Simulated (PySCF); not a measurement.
B(H)2(Cl)(SH2) (BClH4S), SMILES ClB.S (of its parts, which are bonded in the computed structure), neutral, multiplicity 1. Geometry optimised at PBE0-D3(BJ)/def2-TZVP.

TDA-CAM-B3LYP/def2-SVPD in PySCF puts the lowest singlet excitations at 6.50, 6.59, 6.63, 6.84, 7.21, 7.65 eV.

Question: What are the lowest excitation roots from ADC(2)/aug-cc-pVDZ (PySCF)? (An estimate is asked for; the answer gives what the named calculation found.)

Answer: 6.65, 6.69, 6.99, 7.34, 7.50, 7.66 eV. S1 differs by 0.15 eV (second minus first; roots are paired by order, and the bases may differ).
